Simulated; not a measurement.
Series BCl2X: PBE-D4/def2-TZVP single points on relaxed structures, gas phase. Core potentials for I, no spin–orbit coupling. Binding counts from free atoms in the multiplicity of their measured ground term, without zero-point energy. A dash marks a value that wasn't run or was left out as unsound. The structures are stationary points that may keep the symmetry of their start. Remarks come from the PBE and PBE0 runs and from stability tests at other levels; not every state was tested. HOMO above LUMO (over both spins in singlets and doublets, within one spin in higher multiplets; at PBE or PBE0), or a gap under 0.15 eV within one spin, warns that the state may not be the lowest or that an electron is smeared out.

Task: Estimate the order by vertical triplet (eV), lowest first.
A. BCl2(SiH3) (SiBH3Cl2) (singlet)
B. BCl2F (singlet)
C. BCl2(NH2) (BNCl2H2) (singlet)
D. BCl2(CCH) (C2HBCl2) (singlet)
E. BCl2I (BICl2) (singlet)
F. BCl2(OH) (BCl2OH) (singlet)
G. BCl2H (BHCl2) (singlet)
H. BCl2Br (BBrCl2) (singlet)
I. BCl2(vinyl) (C2H3BCl2) (singlet)
J. BCl2(CN) (BCNCl2) (singlet)

Result: I (3.54), A (3.65), D (3.98), E (4.17), J (4.36), H (4.67), G (4.95), C (5.97), B (6.09), F (6.42).

In full:

```json
{"species": "BCl2F", "atoms": "4", "state": "singlet", "geometry": "r2SCAN-D4/def2-TZVP", "HOMO (eV)": "-7.96", "LUMO (eV)": "-2.03", "gap (eV)": "5.93", "vertical IE (eV)": "11.43", "vertical triplet (eV)": "6.09", "binding per atom (eV)": "4.19", "point group (within 0.1 Å)": "C2v", "remarks": "–"}
{"species": "BCl2Br (BBrCl2)", "atoms": "4", "state": "singlet", "geometry": "B3LYP-D4/def2-SVP", "HOMO (eV)": "-7.34", "LUMO (eV)": "-2.78", "gap (eV)": "4.56", "vertical IE (eV)": "10.41", "vertical triplet (eV)": "4.67", "binding per atom (eV)": "3.51", "point group (within 0.1 Å)": "C2v", "remarks": "–"}
{"species": "BCl2H (BHCl2)", "atoms": "4", "state": "singlet", "geometry": "r2SCAN-D4/def2-TZVP", "HOMO (eV)": "-7.84", "LUMO (eV)": "-2.71", "gap (eV)": "5.13", "vertical IE (eV)": "11.22", "vertical triplet (eV)": "4.95", "binding per atom (eV)": "3.50", "point group (within 0.1 Å)": "C2v", "remarks": "gap within one spin near zero at PBE or PBE0 (+1 doublet)"}
{"species": "BCl2I (BICl2)", "atoms": "4", "state": "singlet", "geometry": "PBE0-D4/def2-SVP", "HOMO (eV)": "-6.71", "LUMO (eV)": "-2.86", "gap (eV)": "3.86", "vertical IE (eV)": "9.75", "vertical triplet (eV)": "4.17", "binding per atom (eV)": "3.33", "point group (within 0.1 Å)": "C2v", "remarks": "–"}
{"species": "BCl2(CN) (BCNCl2)", "atoms": "5", "state": "singlet", "geometry": "r2SCAN-D4/def2-SVP", "HOMO (eV)": "-8.35", "LUMO (eV)": "-4.01", "gap (eV)": "4.34", "vertical IE (eV)": "11.43", "vertical triplet (eV)": "4.36", "binding per atom (eV)": "4.77", "point group (within 0.1 Å)": "C2v", "remarks": "–"}
{"species": "BCl2(OH) (BCl2OH)", "atoms": "5", "state": "singlet", "geometry": "PBE0-D4/def2-TZVP", "HOMO (eV)": "-7.63", "LUMO (eV)": "-1.36", "gap (eV)": "6.26", "vertical IE (eV)": "11.03", "vertical triplet (eV)": "6.42", "binding per atom (eV)": "4.14", "point group (within 0.1 Å)": "Cs", "remarks": "gap within one spin near zero at PBE or PBE0 (triplet)"}
{"species": "BCl2(NH2) (BNCl2H2)", "atoms": "6", "state": "singlet", "geometry": "PBE-D4/def2-TZVP", "HOMO (eV)": "-7.15", "LUMO (eV)": "-0.88", "gap (eV)": "6.27", "vertical IE (eV)": "10.38", "vertical triplet (eV)": "5.97", "binding per atom (eV)": "3.93", "point group (within 0.1 Å)": "C2v", "remarks": "gap within one spin near zero at PBE or PBE0 (+1 doublet), gap within one spin near zero at PBE or PBE0 (triplet)"}
{"species": "BCl2(CCH) (C2HBCl2)", "atoms": "6", "state": "singlet", "geometry": "B3LYP-D4/def2-SVP", "HOMO (eV)": "-7.30", "LUMO (eV)": "-3.24", "gap (eV)": "4.05", "vertical IE (eV)": "10.27", "vertical triplet (eV)": "3.98", "binding per atom (eV)": "4.64", "point group (within 0.1 Å)": "C2v", "remarks": "–"}
{"species": "BCl2(NCO) (BCNCl2O)", "atoms": "6", "state": "singlet", "geometry": "r2SCAN-D4/def2-SVP", "HOMO (eV)": "-7.57", "LUMO (eV)": "-2.87", "gap (eV)": "4.69", "vertical IE (eV)": "10.49", "vertical triplet (eV)": "4.65", "binding per atom (eV)": "5.08", "point group (within 0.1 Å)": "–", "remarks": "–"}
{"species": "BCl2Me (CH3BCl2)", "atoms": "7", "state": "singlet", "geometry": "PBE-D4/def2-SVP", "HOMO (eV)": "-7.52", "LUMO (eV)": "-2.24", "gap (eV)": "5.28", "vertical IE (eV)": "–", "vertical triplet (eV)": "–", "binding per atom (eV)": "3.94", "point group (within 0.1 Å)": "–", "remarks": "gap within one spin near zero at PBE or PBE0 (+1 doublet), HOMO above LUMO (+1 doublet), gap within one spin near zero at PBE or PBE0 (triplet), HOMO above LUMO (triplet)"}
{"species": "BCl2(SiH3) (SiBH3Cl2)", "atoms": "7", "state": "singlet", "geometry": "PBE-D4/def2-SVP", "HOMO (eV)": "-7.17", "LUMO (eV)": "-3.16", "gap (eV)": "4.01", "vertical IE (eV)": "10.09", "vertical triplet (eV)": "3.65", "binding per atom (eV)": "3.27", "point group (within 0.1 Å)": "Cs", "remarks": "–"}
{"species": "BCl2(vinyl) (C2H3BCl2)", "atoms": "8", "state": "singlet", "geometry": "PBE-D4/def2-SVP", "HOMO (eV)": "-7.36", "LUMO (eV)": "-3.16", "gap (eV)": "4.21", "vertical IE (eV)": "10.31", "vertical triplet (eV)": "3.54", "binding per atom (eV)": "4.30", "point group (within 0.1 Å)": "Cs", "remarks": "gap within one spin near zero at PBE or PBE0 (+1 doublet)"}
{"species": "BCl2(SMe) (CH3BCl2S)", "atoms": "8", "state": "singlet", "geometry": "PBE0-D4/def2-SVP", "HOMO (eV)": "-6.57", "LUMO (eV)": "-2.02", "gap (eV)": "4.55", "vertical IE (eV)": "9.60", "vertical triplet (eV)": "4.49", "binding per atom (eV)": "3.87", "point group (within 0.1 Å)": "Cs", "remarks": "–"}
{"species": "BCl2(OMe) (CH3BCl2O)", "atoms": "8", "state": "singlet", "geometry": "B3LYP-D4/def2-SVP", "HOMO (eV)": "-7.46", "LUMO (eV)": "-1.24", "gap (eV)": "6.22", "vertical IE (eV)": "10.59", "vertical triplet (eV)": "6.17", "binding per atom (eV)": "4.15", "point group (within 0.1 Å)": "–", "remarks": "gap within one spin near zero at PBE or PBE0 (+1 doublet), gap within one spin near zero at PBE or PBE0 (triplet)"}
```

The gap (eV) runs from 3.86 (BCl2I) to 6.27 (BCl2(NH2)). The vertical IE (eV) runs from 9.60 (BCl2(SMe)) to 11.43 (BCl2F). The vertical triplet (eV) runs from 3.54 (BCl2(vinyl)) to 6.42 (BCl2(OH)).

Run times: 68 of the runs behind this (inputs of 4 to 8 atoms) took 0.4 to 23 s of wall time each (median 2.4 s), on 2 to 4 threads of various Arm Neoverse and Intel Xeon processors. Of these: PBE0-D4/def2-TZVP single point (14 runs, 4 to 8 atoms), 0.65 to 6 s each on 2 to 4 threads; PBE-D4/def2-TZVP relaxation (6 atoms), 2.5 s on 4 threads; r2SCAN-D4/def2-TZVP relaxation (2 runs, 4 atoms), 2.6 to 4.9 s each on 2 to 4 threads; PBE-D4/def2-SVP relaxation (3 runs, 7 to 8 atoms), 3.3 to 7 s each on 2 to 4 threads; PBE0-D4/def2-SVP relaxation (2 runs, 4 to 8 atoms), 4.9 to 9 s each on 4 threads; r2SCAN-D4/def2-SVP relaxation (2 runs, 5 to 6 atoms), 10 to 12 s each on 4 threads. Launch command of the longest: `dft run in.yaml --threads 2 --pin off --events-out ev --progress --plain --max-ram 4352MiB`. This isn't a like-for-like benchmark. The hosts were shared, and the program was a development build.
